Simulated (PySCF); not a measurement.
## How methods differ on the ionisation energy of Md⁵⁷⁺

Md⁵⁷⁺ [Kr] 4d8 [4d3/2^4 4d5/2^4, M_J = 4] → Md⁵⁸⁺ [Kr] 4d7 [4d3/2^4 4d5/2^3, M_J = 9/2], as a difference of total energies. Calculation: PySCF 2.14, in an even-tempered Gaussian basis (16 s from 9.6 bohr⁻², ratio 2.8; 14 p from 12 bohr⁻², ratio 2.8; 9 d from 12 bohr⁻², ratio 2.8; 3 f from 51 bohr⁻², ratio 3); the two-component X2C-1e Hamiltonian. Correlated levels: [Ar] 3d10 frozen; the 88 highest virtual spinors dropped. "Screened" scales the spin-orbit matrix elements by Boettger's factors to mimic the two-electron term; Breit and QED terms are absent.

| method | ionisation energy (eV) |
| --- | --- |
| GHF (spin-free) | 3710.5 |
| GMP2 (spin-free) | 3711.0 |
| GHF (screened spin-orbit) | 3672.8 |
| GMP2 (screened spin-orbit) | 3673.1 |

Breit and QED terms and the two-electron picture change are absent.

The spin-free rows relax to the high-spin LS determinant and lack the spin-orbit shift.

The labels give the starting determinants; with spin-orbit coupling the two ends relaxed to ⟨J²⟩ = 20.00, ⟨L²⟩ = 13.69, ⟨S²⟩ = 2.04 and ⟨J²⟩ = 24.75, ⟨L²⟩ = 16.87, ⟨S²⟩ = 2.69.

For comparison: 3675 ± 6 eV (theoretical estimate listed by NIST; NIST Atomic Spectra Database, ionization energies).
